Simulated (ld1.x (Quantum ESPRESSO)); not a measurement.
radium (Ra), TM: configuration errors across variants

- Element: Ra
- Generator: ld1.x (Quantum ESPRESSO) 7.5
- Type: norm-conserving Troullier–Martins (Kleinman–Bylander form)
- Functional: PBE
- Relativity: fully relativistic
- Frozen core: [Rn]
- Valence charge: 2
- Reference configuration: 6d0 7s1 7p0 (charge +1)
- Partial waves: 7s (bound): rc 2.85 bohr; 7p (bound, empty): rc 4.05 bohr; 6d (bound, empty): rc 4.10 bohr; 5f channel at 0.15 Ry: rc 3.65 bohr
- Local potential: all-electron potential smoothed inside 2.70 bohr (lloc = -2)
- Core correction: a·sin(br)/r model core inside 2.20 bohr

Open shells are filled in proportion to 2j + 1 (rel_dist='average').

All-electron excitation energies from the reference (eV): (1) 6d0 7s2 7p0 -5.442; (2) 6d0 7s1 7p1 -3.140; (3) 6d0 7s0 7p1 2.997; (4) 6d1 7s0 7p0 1.643.

Tests that are not counted but printed errors over 1 eV. “base”: 6d0 7s0 7p2 (solver errors, printed error -6.9 eV); 6d1 7s1 7p0 (solver errors, printed error -10.5 eV). “wave 7s (bound): rc 2.85 bohr becomes 7s (bound): rc 2.66 bohr”: 6d0 7s2 7p0 (solver errors, printed error -15.6 eV); 6d1 7s1 7p0 (solver errors, printed error -10.3 eV); 1 more. “wave 7s (bound): rc 2.85 bohr becomes 7s (bound): rc 2.86 bohr”: 6d0 7s0 7p2 (solver errors, printed error -6.9 eV); 6d1 7s1 7p0 (solver errors, printed error -10.5 eV). “wave 7s (bound): rc 2.85 bohr becomes 7s (bound): rc 3.14 bohr”: 6d0 7s0 7p2 (solver errors, printed error -2.8 eV). “wave 7s (bound): rc 2.85 bohr becomes 7s (bound): rc 3.88 bohr”: 6d0 7s0 7p2 (solver errors, printed error -2.3 eV).

2 further variants failed, have other tests or too few solved ones, and are left out.

A true bound ghost makes a file unfit for plane-wave use even where its test errors are small: the radial tests pick states by their node count and pass the ghost by. Where a test does run into it, the solver fails or the error is huge.

Errors AE − PS in meV (a dash: test not solved or not reliable):

| change | (1) | (2) | (3) | (4) | bound ghosts |
| --- | --- | --- | --- | --- | --- |
| base | -7786 | -976 | -38 | -22 | s, p3/2, f5/2, f7/2, p1/2 |
| wave 7s (bound): rc 2.85 bohr becomes 7s (bound): rc 2.66 bohr | – | -976 | -49 | -29 | s, p3/2, f5/2, f7/2, p1/2 |
| wave 7s (bound): rc 2.85 bohr becomes 7s (bound): rc 2.86 bohr | -7786 | -976 | -38 | -22 | s, p3/2, f5/2, f7/2, p1/2 |
| wave 7s (bound): rc 2.85 bohr becomes 7s (bound): rc 3.14 bohr | -45 | -975 | -29 | -23 | s, p3/2, f5/2, f7/2, p1/2 |
| wave 7s (bound): rc 2.85 bohr becomes 7s (bound): rc 3.88 bohr | -20 | -975 | -25 | -34 | s, p3/2, f5/2, f7/2, p1/2 |
| wave 7s (bound): rc 2.85 bohr becomes 7s (bound): rc 4.24 bohr | -21 | -975 | -25 | -33 | s, p3/2, f5/2, f7/2, p1/2 |

(1) Give the same row for: wave 7s (bound): rc 2.85 bohr becomes 7s (bound): rc 3.52 bohr.

Answers

(1) -24, -975, -26, -30; bound ghosts: s, p3/2, f5/2, f7/2, p1/2. Not counted: 6d0 7s0 7p2 (pseudo-atom not self-consistent, printed error +2.6 eV).

Time and hardware: 7 timed runs behind this took 3 to 4 s of wall time each (median 3.2 s), on one thread (processor not recorded).
